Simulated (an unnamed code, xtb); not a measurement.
# Two structures of C2H3BGa−

Structure I is a singlet given by its coordinates and structure II is a singlet given by its coordinates. Both are isolated ions in the gas phase, relaxed with PBE0-D3(BJ)/def2-SVPD.

I (Å):

```yaml
atoms:
  - { symbol: C, position_ang: [-0.1065, 2.4325, -0.8437] }
  - { symbol: C, position_ang: [0.3980, 1.2126, -1.5476] }
  - { symbol: B, position_ang: [-1.0185, 1.2614, -0.8610] }
  - { symbol: Ga, position_ang: [-1.3718, 3.4199, 0.1303] }
  - { symbol: H, position_ang: [-2.0197, 0.6396, -0.6265] }
  - { symbol: H, position_ang: [0.5075, 1.2464, -2.6484] }
  - { symbol: H, position_ang: [1.2393, 0.6531, -1.0962] }
```

Close contacts (Å): C1–C2 1.50, C1–B3 1.48, C1–Ga4 1.88, C2–B3 1.57, B3–Ga4 2.40, C2–H6 1.11, C2–H7 1.11, B3–H5 1.20.

II (Å):

```xyz
7

C     0.6264    1.0183   -0.9588
C     0.0747    1.8172   -0.0788
B    -0.9280    1.8053   -1.3163
Ga    0.3554    0.2678   -2.7413
H    -0.9569    2.7756   -2.0792
H    -1.9723    1.1510   -1.2410
H     0.3149    2.1845    0.9243
```

Close contacts (Å): C1–C2 1.31, C1–B3 1.78, C1–Ga4 1.95, C2–B3 1.59, B3–Ga4 2.46, C2–H7 1.09, B3–H5 1.23, B3–H6 1.23.

Energies in hartree; the thermal terms are from PBE0-D3(BJ)/def2-SVPD harmonic frequencies (ideal gas, rigid rotor, one conformer each, 298.15 K, 1 atm) and include the zero-point energy:

```
                                I            II
E, CCSD(T)/def2-SVPD  −2025.648569  −2025.649078
    E, MP2/def2-SVPD  −2025.607182  −2025.603572
  E, MP2/def2-TZVPPD  −2026.035324  −2026.033188
   zero-point energy      0.041793      0.038920
        H(298 K) − E      0.047480      0.044893
        G(298 K) − E      0.013537      0.010211
```

Task: Correct the CCSD(T) difference for the basis set by the MP2 change, then work out ΔE, ΔE₀, ΔH and ΔG for I → II in kJ/mol (1 Eh = 2625.50 kJ/mol) and the equilibrium ratio [II]/[I].

Result: 1. Differences II − I: CCSD(T) −0.000509, MP2 in the small set +0.003610, MP2 in the large set +0.002136 Eh.
2. ΔE = −0.000509 + (+0.002136 − (+0.003610)) = −0.001983 Eh = −5.21 kJ/mol.
3. ΔE₀ = ΔE + ΔZPE = −0.001983 + (−0.002873) Eh = −12.75 kJ/mol.
4. ΔH = ΔE + (−0.002587) Eh = −12.00 kJ/mol.
5. ΔG = ΔE + (−0.003326) Eh = −13.94 kJ/mol, so ΔS = (ΔH − ΔG)/T = +6.5 J/(mol K).
6. kT = 0.9442 mEh, so K = [II]/[I] = exp(−ΔG/kT) = exp(+5.62) ≈ 280.

The sums favour II, but ΔE leans on the basis-set step (CCSD(T) alone has the other sign or is under 1 kcal/mol), so the order isn't settled. An error of 4 kJ/mol in ΔG would change K by a factor of 5. PBE0-D3(BJ)/def2-SVPD, MP2/def2-SVPD gave ΔE the other sign. Mirror images and further conformers aren't counted.

Other levels gave ΔE = +8.7 (PBE0-D3(BJ)/def2-SVPD); −7.3 (HF/def2-SVPD); +9.5 (MP2/def2-SVPD); −1.3 (CCSD(T)/def2-SVPD) kJ/mol. The correlated steps freeze 12 core orbitals; the filled d shell of Ga is correlated, in a basis made for valence electrons. Programs: unnamed code.
